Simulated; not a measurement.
The numbers below are computed, except where a source is named.
Rf9+, 95 electrons, occupied as [Rn] 5f9.

Code: a radial shooting solver on a logarithmic mesh with Libxc functionals. Model: Dirac Kohn-Sham, PBE, spin-unpolarised, spherical densities, point nucleus; open shells are shared between the two j in proportion to 2j + 1.

Energy parts (hartree):
| part | energy |
|---|---|
| total | -38756.6165 |
| kinetic | 52025.7703 |
| electron-nucleus | -103783.7702 |
| Hartree | 13601.8941 |
| exchange-correlation | -600.5107 |

Orbitals (lengths in bohr, moments of r in powers of bohr; r(max) is where P^2 peaks):
| orbital | occ. | eigenvalue (hartree) | r(max) | small-component weight |
|---|---|---|---|---|
| 1s1/2 | 2 | -5804.178 | 0.006307 | 1.72e-01 |
| 2s1/2 | 2 | -1143.296 | 0.03963 | 4.16e-02 |
| 2p1/2 | 2 | -1105.664 | 0.02710 | 4.18e-02 |
| 2p3/2 | 4 | -840.7061 | 0.03777 | 3.32e-02 |
| 3s1/2 | 2 | -303.6975 | 0.1130 | 1.45e-02 |
| 3p1/2 | 2 | -286.8342 | 0.1038 | 1.45e-02 |
| 3p3/2 | 4 | -223.8369 | 0.1247 | 1.19e-02 |
| 3d3/2 | 4 | -198.9594 | 0.09489 | 1.18e-02 |
| 3d5/2 | 6 | -187.2990 | 0.1002 | 1.12e-02 |
| 4s1/2 | 2 | -86.94479 | 0.2504 | 5.52e-03 |
| 4p1/2 | 2 | -79.13314 | 0.2456 | 5.40e-03 |
| 4p3/2 | 4 | -61.71690 | 0.2845 | 4.42e-03 |
| 4d3/2 | 4 | -49.90418 | 0.2707 | 4.20e-03 |
| 4d5/2 | 6 | -46.90036 | 0.2812 | 3.98e-03 |
| 4f5/2 | 6 | -31.35073 | 0.2328 | 3.64e-03 |
| 4f7/2 | 8 | -30.49621 | 0.2372 | 3.55e-03 |
| 5s1/2 | 2 | -24.90477 | 0.5049 | 1.99e-03 |
| 5p1/2 | 2 | -21.61195 | 0.5136 | 1.88e-03 |
| 5p3/2 | 4 | -16.88422 | 0.5886 | 1.50e-03 |
| 5d3/2 | 4 | -12.16031 | 0.6159 | 1.29e-03 |
| 5d5/2 | 6 | -11.45415 | 0.6381 | 1.21e-03 |
| 5f5/2 | 3.85714 | -6.00749 | 0.7110 | 8.26e-04 |
| 5f7/2 | 5.14286 | -5.87140 | 0.7237 | 7.98e-04 |
| 6s1/2 | 2 | -7.82829 | 1.012 | 5.93e-04 |
| 6p1/2 | 2 | -6.68190 | 1.070 | 5.21e-04 |
| 6p3/2 | 4 | -5.62636 | 1.233 | 4.06e-04 |
| 6d3/2 | 0 | -4.15238 | 1.419 | 3.01e-04 |
| 6d5/2 | 0 | -4.02049 | 1.469 | 2.85e-04 |
| 7s1/2 | 0 | -3.58802 | 1.993 | 2.04e-04 |

The highest occupied level is 6p3/2 at -153.10 eV. For comparison, the ionisation energy in NIST's Atomic Spectra Database is 169 eV (theoretical). In exact Kohn-Sham theory the highest level is minus the ionisation energy, but local and semilocal functionals leave it too shallow, through self-interaction and a potential that decays too fast; potentials with the right tail come closer. Summed over all electrons, <r^2> = 31.77 bohr^2, which gives a Langevin (diamagnetic) susceptibility term of -25.2 x 10^-6 cm^3/mol. The density falls to 0.001 e/bohr^3 at r = 2.62 bohr.

Beside tabulated values, note that spin-unpolarised runs miss the spin-polarisation part of the exchange energy of open shells.

The calculation behind this took 0.18 s on one thread (processor not recorded).
